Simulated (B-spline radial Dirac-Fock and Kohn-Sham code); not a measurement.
**Ra⁵⁶⁺: scattering cross sections and density moments**

System: the Ra⁵⁶⁺ ion, configuration [Ar] 3d10 4s2 4p2.

Model: Dirac-Fock orbitals of the configuration average with a finite nucleus. Program: a radial atomic solver.

| Item | Value |
| --- | --- |
| Sum of ⟨r⟩ | 4.398 bohr |
| Sum of ⟨r²⟩ | 0.9330 bohr² |
| Sum of ⟨1/r⟩ | 607.80 per bohr |
| Langevin diamagnetic susceptibility | -0.739 × 10⁻⁶ cm³/mol |
| Lamb shielding (α²/3)Σ⟨1/r⟩ | 10790 ppm |

Coherent scattering is the Thomson cross section weighted by f₀², without anomalous dispersion; incoherent scattering is Klein-Nishina weighted by S. The Lamb formula is the non-relativistic shielding expression. Electron correlation is left out. A dash stands where the photon energy is too low for the impulse approximation behind that column.

| hν (keV) | coherent (b) | incoherent (b) | incoherent per electron (b) |
| --- | --- | --- | --- |
| 2 | 677.4 | – | – |
| 5 | 658.2 | – | – |
| 8.0478 | 624.8 | – | – |
| 10 | 598.0 | – | – |
| 17.4793 | 480.4 | 2.917 | 0.0911 |
| 50 | 171.1 | 7.698 | 0.241 |
| 100 | 62.58 | 10.28 | 0.321 |
| 200 | 19.68 | 10.65 | 0.333 |

Values without a named source are computed, but for edge energies of neutral atoms, which are taken from tables.
